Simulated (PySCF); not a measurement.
Cost against size for one kind of job: PySCF, TDDFT CAM-B3LYP/def2-SVPD, vertical, gas phase, core orbitals frozen in the response; work: 8 singlets by full TDDFT, 3 Tamm–Dancoff triplets, polarisability. Hardware: one thread of an Arm Neoverse N1, no GPU, shared host. Times come from a shared host and carry two figures at best. Peak memory is the resident size of the whole Python process, interpreter and libraries included.

```tsv
species (SMILES)	atoms	electrons	basis functions	SCF cycles	wall time	peak memory
O=C[C@@H]1OC[C@H](F)[Si@@H]1F	15	78	244	14	2.3 min	1.1 GiB
O=CO[C@@]1(F)[SiH2]C[C@@H]1F	15	78	244	14	2.3 min	1.1 GiB
COC1=C[C@@H](F)[Si@H](F)O1	15	78	244	13	?	?
O=C1CC(O[SiH](F)F)C1	15	78	244	14	2.2 min	1.1 GiB
O=C1CO[C@@H]([SiH2]F)[C@@H]1F	15	78	244	14	?	?
O=C(O)/C=C(\F)C[SiH2]F	15	78	244	14	?	?
```

Q: Estimate the withheld figures.

A: `COC1=C[C@@H](F)[Si@H](F)O1`: 2.1 min, 1.1 GiB; `O=C1CO[C@@H]([SiH2]F)[C@@H]1F`: 2.2 min, 1.1 GiB; `O=C(O)/C=C(\F)C[SiH2]F`: 2.2 min, 1.1 GiB.
